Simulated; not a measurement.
Reactions of CH$_{3}$Cl$_{3}$Sn, SMILES `[CH3][Sn]([Cl])([Cl])[Cl]`.

Program: an electronic-structure code. Geometries: PBE0-D4/def2-TZVP. ΔE: electronic, gas phase. CBS: MP2 limit from def2 TZ/QZ plus the TZ coupled-cluster correction, frozen cores. This one scheme is used for every species. def2 core potentials past Kr. For I, Na, Sn, Y outer-core shells are correlated without core-valence functions, which leaves a few kJ/mol of doubt a bond. Each species was taken in one conformer, which may not be the lowest.

Q: Order these by ΔE at CCSD(T)/CBS, lowest first. (Estimate.)
A. `[CH3][Sn]([Cl])([Cl])[Cl]` + `[CH3][Na]` → `[CH3][Sn]([CH3])([Cl])[Cl]` + `[Na][Cl]`
B. `[CH3][Sn]([Cl])([Cl])[Cl]` + ethylmethylamine → `CC[N](C)[Sn]([Cl])([Cl])[Cl]` + CH₄
C. `[CH3][Sn]([Cl])([Cl])[Cl]` + `CC(C)(C)NN` → `CC(C)(C)[NH][Sn]([Cl])([Cl])[Cl]` + CH₃NH₂
D. `[CH3][Sn]([Cl])([Cl])[Cl]` + H₂S → `[CH3][Sn]([SH])([Cl])[Cl]` + HCl
E. `[CH3][Sn]([Cl])([Cl])[Cl]` + `[NH2][Y]([NH2])[OH]` → `C[O][Y]([NH2])[NH2]` + `[Cl][SnH]([Cl])[Cl]`
F. `[CH3][Sn]([Cl])([Cl])[Cl]` + `OC1(I)C[SiH2]1` → `[Cl][Sn]([Cl])([Cl])[I]` + `CC1(O)C[SiH2]1`
G. `[CH3][Sn]([Cl])([Cl])[Cl]` + `C=COCC` → `CC[O][Sn]([CH3])([Cl])[Cl]` + `C=CCl`
H. `[CH3][Sn]([Cl])([Cl])[Cl]` + H₂S → `[SH][Sn]([Cl])([Cl])[Cl]` + CH₄

A: A (-189.5 kJ/mol), F (-99.3 kJ/mol), C (-89.0 kJ/mol), H (-58.0 kJ/mol), B (-12.7 kJ/mol), D (+24.5 kJ/mol), G (+69.3 kJ/mol), E (+108.6 kJ/mol).

Largest T1 diagnostic: 0.013, for `C[O][Y]([NH2])[NH2]`.

Wall times of runs on species here: PBE0-D4/def2-TZVP vibrational analysis (20 runs), 1.5 s to 7 min each. They ran on 2 to 5 threads of various AMD EPYC, Arm Neoverse and Intel Xeon processors (where recorded), plus one NVIDIA H100 GPU for 3 of the runs. Some shared hosts and GPUs; development build.
